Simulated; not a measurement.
Program: an electronic-structure code. Geometries: PBE0-D4/def2-TZVP. ΔE: electronic, gas phase. CCSD(T)/CBS adds triple-zeta CCSD(T) − MP2 to the extrapolated MP2 energy (def2 sets, frozen cores). Functionals use def2-TZVPP. Each species was taken in one conformer, which may not be the lowest.

Consider the ligand exchange at a B–C bond: `BC(C)C=O` + dimethylamine → `BN(C)C` + `CCC=O`.

`BC(C)C=O`:

Cartesian coordinates in Å:
```
B 0.680 0.539 0.951
C -0.103 -0.591 0.218
C -0.918 0.658 -0.151
C 0.568 -1.240 -0.928
O 0.722 -0.742 -2.014
H 0.400 0.798 2.083
H 1.585 1.077 0.388
H -0.628 -1.295 0.859
H -1.923 0.633 0.261
H -0.462 1.602 0.273
H -0.883 0.816 -1.227
H 0.962 -2.255 -0.714
```

`CNC`:

```xyz
10

C     0.114   -1.132    0.408
N     0.600   -0.023   -0.379
C    -0.336    1.076   -0.436
H     0.877   -1.910    0.467
H    -0.764   -1.567   -0.080
H    -0.183   -0.858    1.435
H     1.484    0.299   -0.009
H    -1.238    0.759   -0.969
H     0.099    1.909   -0.992
H    -0.653    1.447    0.554
```

`BN(C)C`:

Z-matrix (Å, degrees):
```
C
N 1 1.445
H 1 1.096 2 110.9
H 1 1.088 2 109.9 3 -120.3
H 1 1.096 2 110.9 3 119.4
C 2 1.445 1 113.1 3 -59.7
B 2 1.385 1 123.4 3 120.3
H 6 1.096 2 110.9 1 59.7
H 6 1.096 2 110.9 1 -59.6
H 6 1.088 2 109.9 1 -180.0
H 7 1.198 2 118.9 1 -180.0
H 7 1.198 2 118.9 1 0.0
```

`CCC=O`:

Z-matrix (Å, degrees):
```
C
C 1 1.524
H 1 1.091 2 110.8
H 1 1.093 2 111.3 3 119.8
H 1 1.092 2 111.1 3 -120.0
C 2 1.499 1 111.6 3 -175.3
H 2 1.091 1 112.2 3 62.4
H 2 1.098 1 109.4 3 -57.3
O 6 1.200 2 125.2 1 -126.5
H 6 1.115 2 114.5 1 53.2
```

| level | ΔE (kJ/mol) |
| --- | --- |
| r2SCAN | -151.6 |
| MP2/def2-SVP | -169.4 |

Question: What does CCSD(T)/CBS give? (Best estimate.)

Answer: The calculation gave: -161.5 kJ/mol. The listed levels differ from it by 9.9, -7.9 kJ/mol.

Largest T1 diagnostic among the species: 0.014.

In def2-TZVPP, CCSD(T) changes the Hartree–Fock value by +20.4 kJ/mol (the triples alone add +3.0 kJ/mol) and MP2 changes it by +25.5 kJ/mol. Leaving LDA and LC-ωPBE aside and taking each functional with its dispersion term where it has one, the values, not all of them listed here, spread over 23.0 kJ/mol, from BHLYP-D4 to revPBE-D4. LDA lies +8.4 kJ/mol from PBE without D4. At CCSD(T), def2-SVP lies −14.0 kJ/mol from the extrapolated value and def2-TZVPP −1.8 kJ/mol.

CCSD(T)/CBS has its own doubt, a few kJ/mol and more with outer-core shells, so smaller differences from it don't rank the levels.

Wall-clock times of runs on species here (10 to 12 atoms): revPBE-D4/def2-TZVPP single point (4 runs), 0.95 to 4.9 s each; PBE-D4/def2-TZVPP single point (4 runs), 1.1 to 6.5 s each; PBE0-D4/def2-TZVPP single point (4 runs), 1.1 to 6 s each; CCSD(T)/def2-SVP single point (4 runs), 1.4 to 8.5 s each; PBE0-D4/def2-TZVP relaxation (4 runs), 11 to 36 s each; PBE0-D4/def2-TZVP vibrational analysis (4 runs), 49 s to 5 min each. They ran on 2 to 4 threads of Arm Neoverse V1 or Arm Neoverse V2 (where recorded). Some hosts were shared, and the program was a development build.
